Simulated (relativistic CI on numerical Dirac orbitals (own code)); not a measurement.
# Electric-dipole lines of Ts⁹⁵⁺

Computed by Dirac-Coulomb-Breit CI, orbitals from a KLI potential per configuration, model QED, unscaled Slater integrals (own radial code, finite nucleus).

Configurations in the expansion (outside the closed core [Ne]): 3s²3p⁶3d⁴, 3s²3p⁵3d⁵, 3s²3p⁴3d⁶, 3s3p⁶3d⁵, 3p⁶3d⁶, 3s²3p⁶3d³4s, 3s3p⁵3d⁶, 3s²3p⁶3d³4p, 3s²3p⁶3d³4d, 3s²3p⁵3d⁴4s, 3s²3p⁶3d³4f, 3s²3p⁶3d²4s², 3s²3p⁶3d²4s4p, 3s²3p⁶3d²4s4d, 3s²3p⁵3d³4s², 3s²3p⁶3d³5s. Levels of other configurations are missing.

```tsv
λ vac (Å)	Lower	Upper	A (s⁻¹)	log gf	S velocity/length
9.7333	3s²3p⁶3d⁴ ³G4 [16]	3s²3p⁵3d⁵ ³G°3 [141]	8.84e+12	-0.06	0.89
9.7496	3s²3p⁶3d⁴ ³H4 [11]	3s²3p⁵3d⁵ ³G°3 [132]	8.94e+12	-0.05	0.87
9.7776	3s²3p⁶3d⁴ ³F4 [21]	3s²3p⁵3d⁵ ³D°3 [148]	1.54e+13	0.19	0.85
9.7800	3s²3p⁶3d⁴ ¹I6 [14]	3s²3p⁵3d⁵ ¹H°5 [135]	1.36e+13	0.33	0.81
9.7880	3s²3p⁶3d⁴ ⁵D2 [9]	3s²3p⁵3d⁵ ⁵P°1 [128]	1.46e+13	-0.20	0.91
9.7956	3s²3p⁶3d⁴ ¹D2 [4]	3s²3p⁵3d⁵ ³D°1 [65]	1.49e+13	-0.19	0.87
9.8088	3s²3p⁶3d⁴ ³F3 [5]	3s²3p⁵3d⁵ ³D°2 [67]	1.43e+13	0.01	0.86
9.8183	3s²3p⁵3d⁵ ³F°4 [6]	3s²3p⁴3d⁶ ³F4 [101]	9.57e+12	0.10	0.95
9.8214	3s²3p⁶3d⁴ ¹G4 [3]	3s²3p⁵3d⁵ ¹G°4 [59]	1.50e+13	0.29	0.96
9.8227	3s²3p⁶3d⁴ ³P1 [2]	3s²3p⁵3d⁵ ³D°1 [54]	1.57e+13	-0.17	0.96
9.8308	3s²3p⁶3d⁴ ³H5 [12]	3s²3p⁵3d⁵ ³G°4 [129]	1.26e+13	0.22	0.85
9.8377	3s²3p⁶3d⁴ ¹G4 [3]	3s²3p⁵3d⁵ ³F°3 [58]	1.00e+13	0.01	0.86
9.8613	3s²3p⁶3d⁴ ³F3 [5]	3s²3p⁵3d⁵ ³F°3 [63]	1.20e+13	0.09	0.96
9.8837	3s²3p⁶3d⁴ ³P0 [1]	3s²3p⁵3d⁵ ³D°1 [19]	1.39e+13	-0.21	0.96
9.8905	3s²3p⁵3d⁵ ³D°3 [8]	3s²3p⁴3d⁶ ³P2 [113]	8.03e+12	-0.23	0.91
9.8989	3s²3p⁶3d⁴ ¹D2 [4]	3s²3p⁵3d⁵ ³D°2 [61]	1.30e+13	-0.02	0.98
9.9088	3s²3p⁵3d⁵ ³D°3 [8]	3s²3p⁴3d⁶ ³D3 [111]	1.07e+13	0.04	0.97
9.9830	3s²3p⁵3d⁵ ³I°7 [28]	3s²3p⁴3d⁶ ³I7 [174]	9.76e+12	0.34	0.95
9.9878	3s²3p⁶3d⁴ ³H5 [12]	3s²3p⁵3d⁵ ³H°5 [119]	1.08e+13	0.25	0.96
9.9966	3s²3p⁶3d⁴ ³F4 [21]	3s²3p⁵3d⁵ ³F°4 [143]	1.13e+13	0.18	0.96
10.000	3s²3p⁵3d⁵ ³H°6 [25]	3s²3p⁴3d⁶ ³H6 [168]	7.75e+12	0.18	0.96
10.003	3s²3p⁶3d⁴ ¹I6 [14]	3s²3p⁵3d⁵ ¹I°6 [118]	1.18e+13	0.36	0.96
10.055	3s²3p⁵3d⁵ ³D°3 [8]	3s²3p⁴3d⁶ ³F4 [101]	5.01e+12	-0.16	1.07
10.103	3s²3p⁶3d⁴ ¹G4 [3]	3s²3p⁵3d⁵ ³G°5 [47]	3.16e+12	-0.27	1.04
10.107	3s²3p⁵3d⁵ ³F°4 [6]	3s²3p⁴3d⁶ ³D3 [83]	4.94e+12	-0.28	0.90
10.125	3s²3p⁵3d⁵ ³D°1 [19]	3s²3p⁴3d⁶ ³D2 [127]	1.67e+13	0.11	0.98
10.164	3s²3p⁶3d⁴ ³F3 [5]	3s²3p⁵3d⁵ ³F°4 [51]	4.55e+12	-0.20	0.99
10.213	3s²3p⁵3d⁵ ³F°4 [6]	3s²3p⁴3d⁶ ³G5 [78]	6.18e+12	0.03	1.05
10.213	3s²3p⁶3d⁴ ¹D2 [4]	3s²3p⁵3d⁵ ¹F°3 [46]	3.84e+12	-0.38	0.98
10.367	3s²3p⁶3d⁴ ¹G4 [3]	3s²3p⁵3d⁵ ³G°5 [39]	2.22e+12	-0.41	1.02
```

Terms are leading LS components. Brackets give the number of a level in order of energy, since labels repeat. The list gives strong lines, with weight on those to low levels, among the lowest 200 of 2423 levels, so that lines to higher ones, which can be the strongest, are missing. Levels whose partners in the same complex of configurations lie outside the list can be far off, and so can their lines. Rates are taken at the computed energies, electric ones in the length gauge. A velocity-to-length ratio far from 1 marks an uncertain rate.

At this charge energies of transitions that change n are usually good to better than 1 %, and those within a shell (Δn = 0) to a few per cent.

LS names give the leading component of a level, which can be under half, so a name can repeat, a term be missing and a line seem to break the LS rules.

Timing: the calculation behind this took 2.3 s on one thread (processor not recorded).
